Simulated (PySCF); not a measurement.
Ligand series L-Cu-X. Gas-phase values, no solvent. One relaxed conformer stands for each flexible species; it need not be the lowest. Multiplicities are imposed; where one is given, others were not computed.

The dipole moment from two functionals at the same geometries (TPSS-D3(BJ)/def2-SVP), both in PySCF: PBE-D3(BJ)/def2-TZVP and TPSSh-D3(BJ)/def2-TZVP. 

```tsv
species	PBE-D3(BJ)/def2-TZVP (D)
L = CO, X = CH3 ([Cu(CO)(CH3)])	2.23
L = CO, X = H ([Cu(CO)(H)])	2.83
L = CO, X = CN ([Cu(CO)(CN)])	6.53
L = NH3, X = Cl ([Cu(NH3)(Cl)])	8.71
L = NH3, X = CH3	6.07
L = NH3, X = H ([Cu(NH3)(H)])	6.37
L = NH3, X = CN ([Cu(NH3)(CN)])	10.87
L = CNH, X = H ([Cu(CNH)(H)])	6.51
L = CNH, X = CN ([Cu(CNH)(CN)])	10.61
L = C2H4, X = H	3.99
```

### Question
What does TPSSh-D3(BJ)/def2-TZVP give for each?

### Answer

- L = CO, X = CH3 ([Cu(CO)(CH3)]): 2.53
- L = CO, X = H ([Cu(CO)(H)]): 3.07
- L = CO, X = CN ([Cu(CO)(CN)]): 6.85
- L = NH3, X = Cl ([Cu(NH3)(Cl)]): 8.98
- L = NH3, X = CH3: 6.36
- L = NH3, X = H ([Cu(NH3)(H)]): 6.65
- L = NH3, X = CN ([Cu(NH3)(CN)]): 11.08
- L = CNH, X = H ([Cu(CNH)(H)]): 6.81
- L = CNH, X = CN ([Cu(CNH)(CN)]): 10.95
- L = C2H4, X = H: 4.29
Over these rows, drawn at random from the members with no instability flagged (it was tested for open shells, ions and some series alone), PBE minus TPSSh-D3(BJ): mean -0.29 D, from -0.34 D to -0.21 D.
